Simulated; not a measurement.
Born–Oppenheimer molecular dynamics of ClH₃Sn (5 atoms, charge 0, multiplicity 1). It starts from a relaxed structure.

Level of theory: RKS PBE-D4/def2-SVPD.

```yaml
ensemble: NVT, Nosé–Hoover chain
time_step: 0.5 fs
steps_asked: 150
set_temperature: 1000 K
thermostat: time constant 100 fs, chain length 3 (defaults)
temperature_schedule: 37 steps to 1000 K, then 113 steps to 3000 K
seed: 646101
```

Frames 2.5 fs apart, positions in Å.

Velocities at 10 fs (Å/ps):

```
Sn 0.56 0.20 -0.01
H -5.60 -10.66 -41.27
Cl -2.33 -0.27 0.73
H 5.01 -26.05 3.41
H 16.92 22.20 13.57
```

```xyz
5
Properties=species:S:1:pos:R:3 time_fs=10 energy_less_start_eV=0.191 T=509
Sn -0.058 0.006 0.022
H 0.003 -0.375 1.718
Cl 2.166 -0.004 -0.766
H -0.824 1.315 -0.757
H -0.708 -1.525 -0.455
5
Properties=species:S:1:pos:R:3 time_fs=12.5 energy_less_start_eV=0.310 T=205
Sn -0.056 0.006 0.022
H -0.008 -0.384 1.625
Cl 2.160 -0.004 -0.764
H -0.815 1.262 -0.746
H -0.671 -1.475 -0.435
5
Properties=species:S:1:pos:R:3 time_fs=15 energy_less_start_eV=0.347 T=111
Sn -0.055 0.006 0.021
H -0.011 -0.364 1.600
Cl 2.156 -0.005 -0.763
H -0.825 1.252 -0.740
H -0.656 -1.466 -0.456
5
Properties=species:S:1:pos:R:3 time_fs=17.5 energy_less_start_eV=0.175 T=554
Sn -0.054 0.006 0.021
H -0.004 -0.324 1.669
Cl 2.153 -0.005 -0.762
H -0.854 1.290 -0.743
H -0.665 -1.503 -0.516
5
Properties=species:S:1:pos:R:3 time_fs=20 energy_less_start_eV=0.151 T=620
Sn -0.053 0.005 0.021
H 0.007 -0.258 1.776
Cl 2.150 -0.005 -0.761
H -0.887 1.347 -0.739
H -0.683 -1.547 -0.596
5
Properties=species:S:1:pos:R:3 time_fs=22.5 energy_less_start_eV=0.225 T=434
Sn -0.052 0.004 0.020
H 0.018 -0.164 1.852
Cl 2.149 -0.005 -0.760
H -0.905 1.393 -0.713
H -0.693 -1.556 -0.669
5
Properties=species:S:1:pos:R:3 time_fs=25 energy_less_start_eV=0.182 T=547
Sn -0.053 0.003 0.020
H 0.026 -0.053 1.858
Cl 2.150 -0.004 -0.760
H -0.899 1.411 -0.661
H -0.688 -1.514 -0.720
5
Properties=species:S:1:pos:R:3 time_fs=27.5 energy_less_start_eV=0.070 T=838
Sn -0.053 0.001 0.020
H 0.030 0.064 1.793
Cl 2.151 -0.004 -0.761
H -0.871 1.405 -0.590
H -0.671 -1.430 -0.744
5
Properties=species:S:1:pos:R:3 time_fs=30 energy_less_start_eV=0.125 T=703
Sn -0.055 -0.001 0.021
H 0.032 0.173 1.692
Cl 2.154 -0.003 -0.761
H -0.834 1.394 -0.517
H -0.657 -1.341 -0.753
5
Properties=species:S:1:pos:R:3 time_fs=32.5 energy_less_start_eV=0.280 T=311
Sn -0.056 -0.003 0.021
H 0.037 0.267 1.621
Cl 2.158 -0.002 -0.762
H -0.807 1.410 -0.462
H -0.664 -1.295 -0.768
5
Properties=species:S:1:pos:R:3 time_fs=35 energy_less_start_eV=0.240 T=415
Sn -0.058 -0.004 0.022
H 0.050 0.345 1.635
Cl 2.164 -0.001 -0.763
H -0.797 1.463 -0.438
H -0.703 -1.311 -0.799
5
Properties=species:S:1:pos:R:3 time_fs=37.5 energy_less_start_eV=0.230 T=445
Sn -0.059 -0.005 0.022
H 0.069 0.396 1.712
Cl 2.170 0.001 -0.765
H -0.794 1.530 -0.441
H -0.758 -1.360 -0.827
```

Of the whole run (75 fs, mean temperature of the second half 560 K): The conserved energy stayed within 0.3 meV per atom of its start (net change 0.15 meV per atom), so the integration is sound. The schedule's set-point averaged 2336 K over the second half and the system 560 K, so it lags behind the ramp. A run of 0.075 ps of so small a system gives no equilibrium averages.

Time of the run: 4.9 min on 1 thread of Arm Neoverse V1, on a shared host, peak memory 0.14 GiB.
